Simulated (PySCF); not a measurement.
These 3 structures share the formula C2H6GeSi. The calculation used PBE0-D3(BJ)/def2-SVP geometry optimisation, gas phase (PySCF). Energies are electronic, without zero-point or thermal terms, for one conformer each. No frequencies were run at this level. Point groups hold within 0.08 Å.

Task: Order them by energy at this level, lowest first, and give relative energies in kJ/mol.
A. `C#C[SiH2][GeH3]`
B. `C#[C][GeH2][SiH3]`
C. `[SiH3]C#[C][GeH3]`

Result: A (0.0), C (5.9), B (19.1).

As drawn, the lowest has an Si–C bond, which the highest lacks. Neighbours about 10 kJ/mol apart or less (C#C[SiH2][GeH3] and [SiH3]C#[C][GeH3]) can change places with a better method, another conformer or zero-point energy.

```json
{"SMILES": "C#C[SiH2][GeH3]", "E (Eh)": "-2445.35511", "E rel (kJ/mol)": "0.0", "dipole (D)": "0.43", "point group": "Cs", "A, B, C (MHz)": "7960, 1500, 1302"}
{"SMILES": "[SiH3]C#[C][GeH3]", "E (Eh)": "-2445.35287", "E rel (kJ/mol)": "5.9", "dipole (D)": "0.50", "point group": "near C3v", "A, B, C (MHz)": "40850, 844.3, 844.3"}
{"SMILES": "C#[C][GeH2][SiH3]", "E (Eh)": "-2445.34784", "E rel (kJ/mol)": "19.1", "dipole (D)": "0.21", "point group": "near Cs", "A, B, C (MHz)": "5776, 2098, 1599"}
```

Task: As an exercise, what shares would exp(−E/RT) give at 500 K from these electronic energies alone (no entropy, no degeneracies)?

Result: RT = 4.157 kJ/mol: C#C[SiH2][GeH3] 79.8 %, [SiH3]C#[C][GeH3] 19.4 %, C#[C][GeH2][SiH3] 0.8 %.

Cost: 3 timed runs behind this (PBE0-D3(BJ)/def2-SVP geometry optimisation; inputs of 10 atoms) took 17 to 29 s of wall time each, on one thread of Arm Neoverse V1 (where recorded). Some hosts were shared with other jobs, which can slow a run.
